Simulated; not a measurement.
`[BH2][InH][F]` + `N#CO` → `N#C[O][InH][F]` + BH₃ at 400 K and 1 bar (cleavage of the In–B bond).

Program: an electronic-structure code. Geometries: PBE0-D4/def2-TZVP. ΔE: electronic, gas phase. CBS: MP2 limit from def2 TZ/QZ plus the TZ coupled-cluster correction, frozen cores. This one scheme is used for every species. Elements past krypton have def2 core potentials. For In outer-core shells are correlated without core-valence functions, which leaves a few kJ/mol of doubt a bond. Each species was taken in one conformer, which may not be the lowest.

| species | CCSD(T)/CBS energy (Eh) | H − E (kJ/mol) | S (J/(mol·K)) |
| --- | --- | --- | --- |
| `[BH2][InH][F]` | -316.18078 | 96.3 | 339.4 |
| `N#CO` | -168.48100 | 73.4 | 255.2 |
| `N#C[O][InH][F]` | -458.13560 | 82.0 | 379.9 |
| BH₃ | -26.55200 | 82.6 | 199.4 |

H − E and S are ideal-gas, rigid-rotor, harmonic terms from PBE0-D4/def2-TZVP, for one conformer and one mirror image of each species. 1 Eh = 2625.50 kJ/mol, R = 8.31446 J/(mol·K).

Question: By hand: ΔE, ΔH, ΔS and ΔG.

Answer: ΔE = (-458.13560) + (-26.55200) − (-316.18078) − (-168.48100) = -0.02582 Eh = -67.8 kJ/mol. Δ(H − E) = 82.0 + 82.6 − 96.3 − 73.4 = -5.1, so ΔH = -72.9 kJ/mol. ΔS = 379.9 + 199.4 − 339.4 − 255.2 = -15.3 J/(mol·K). ΔG = -72.9 − 400 × (-15.3)/1000 = -66.8 kJ/mol.

Question: By hand: the equilibrium constant, and the temperature at which ΔG would vanish if ΔH and ΔS stayed fixed.

Answer: log₁₀ K = −ΔG/(RT ln 10) = 8.7. ΔG = 0 at ΔH/ΔS = 4765 K, far beyond where these terms or the molecules hold.

ΔH outweighs TΔS. A doubt of 5 kJ/mol in ΔE shifts log₁₀ K by 0.7 here. Other conformers and mirror images would add mixing entropy, several J/(mol·K) or more a flexible species. Modes under 60 cm⁻¹, often nearly free rotors, make the harmonic entropy too high. These are equilibria of isolated gas molecules and say nothing of rates. Largest T1 diagnostic: 0.017 (customary marks: 0.02 for closed shells, 0.045 for open ones).

Wall-clock times of runs on species here (4 to 6 atoms): PBE0-D4/def2-TZVP relaxation (4 runs), 2 to 42 s each; PBE0-D4/def2-TZVP vibrational analysis (4 runs), 3.5 s to 2.2 min each. They ran on 2 threads of various AMD EPYC, Arm Neoverse and Intel Xeon processors (where recorded). Some hosts were shared with other jobs. The program was a development build.
